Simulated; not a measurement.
`[CH3][In]([OH])[OH]` + `[OH][Ga]([OH])[OH]` → `[OH][InH][OH]` + `C[O][Ga]([OH])[OH]`  (redistribution)

Calculated with an electronic-structure code (gas phase, PBE0-D4/def2-TZVP geometries, no zero-point term in ΔE). CBS: MP2 limit from def2 TZ/QZ plus the TZ coupled-cluster correction, frozen cores. DFT in def2-TZVPP. Elements past krypton have def2 core potentials. For Ga, In outer-core shells are correlated without core-valence functions, which leaves a few kJ/mol of doubt a bond. Scalar relativity is left out up to krypton. Each species was taken in one conformer, which may not be the lowest.

| species | PBE-D4 energy (Eh) |
| --- | --- |
| `[CH3][In]([OH])[OH]` | -381.61065 |
| `[OH][Ga]([OH])[OH]` | -2152.00776 |
| `[OH][InH][OH]` | -342.32624 |
| `C[O][Ga]([OH])[OH]` | -2191.25883 |

Q: Work out ΔE.

A: ΔE = (-342.32624) + (-2191.25883) − (-381.61065) − (-2152.00776) = 0.03334 Eh = +0.91 eV. CCSD(T)/CBS gives +1.00 eV.

Largest T1 diagnostic among the species: 0.017.

In def2-TZVPP, CCSD(T) changes the Hartree–Fock value by +0.19 eV (the triples alone add +0.02 eV) and MP2 changes it by +0.30 eV.

Wall times of runs on species here (6 to 10 atoms): PBE-D4/def2-TZVPP single point (4 runs), 2 to 3.8 s each; PBE0-D4/def2-TZVP vibrational analysis (3 runs), 92 s to 1.9 min each. They ran on 2 to 4 threads of AMD EPYC 7R13 (where recorded). Some hosts were shared, so the times are rough. The program was a development build.
